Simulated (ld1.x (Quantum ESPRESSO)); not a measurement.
**How hard is this Bk TM potential?**

Bk (Z = 97), norm-conserving Troullier–Martins (Kleinman–Bylander form), made with ld1.x (Quantum ESPRESSO) 7.5 (PBEsol, scalar-relativistic). Core [Rn], reference 5f8.5 6d0.5 7s2 7p0. Waves: 7p (bound, empty): rc 3.35 bohr; 6d (bound): rc 4.20 bohr; 5f (bound): rc 1.00 bohr; 7s (bound): rc 2.55 bohr. Local part: the s channel. Core correction: none.

The pseudo-atom Hamiltonian at the reference potential is diagonalised in spherical Bessel functions j_l(qr) that vanish at 20 bohr, with q² up to the cutoff. All-electron valence levels (Ry): 7p -0.0734, 6d -0.1068, 5f -0.4120, 7s -0.3195.

Q: How do the lowest levels (Ry) of each channel move with the cutoff, and are there ghosts?

A:

| cutoff (Ry) | p #1 | d #1 | d #2 | f #1 | s #1 | Σ f·Δε (mRy) |
| --- | --- | --- | --- | --- | --- | --- |
| 8 | -0.0715 | -0.1022 | 0.0547 | 0.0961 | -0.3111 | 4337.7 |
| 15 | -0.0732 | -0.1068 | 0.0543 | 0.0961 | -0.3176 | 4322.3 |
| 21 | -0.0733 | -0.1068 | 0.0543 | 0.0961 | -0.3189 | 4319.6 |
| 35 | -0.0733 | -0.1068 | 0.0543 | 0.0961 | -0.3193 | 4318.7 |
| 45 | -0.0733 | -0.1068 | 0.0543 | 0.0961 | -0.3194 | 4318.4 |
| 60 | -0.0733 | -0.1068 | 0.0543 | 0.0961 | -0.3195 | 4318.0 |
| 90 | -0.0733 | -0.1068 | 0.0543 | -0.0947 | -0.3195 | 2696.3 |
| 110 | -0.0733 | -0.1068 | 0.0543 | -0.3033 | -0.3195 | 923.1 |
| 160 | -0.0733 | -0.1068 | 0.0543 | -0.4056 | -0.3195 | 53.6 |
| 200 | -0.0733 | -0.1068 | 0.0543 | -0.4115 | -0.3195 | 3.7 |
| 300 | -0.0733 | -0.1068 | 0.0543 | -0.4119 | -0.3195 | 0.3 |
| 400 | -0.0733 | -0.1068 | 0.0543 | -0.4119 | -0.3195 | 0.0 |

Result: no extra level below or beside the all-electron valence levels (p, d, f, s tested); 10 mRy is reached at 200 Ry and 1 mRy at 230 Ry.

Its largest configuration-test error is -2790 meV.

The run behind this took 7.5 s (wall time) on one thread (processor not recorded).
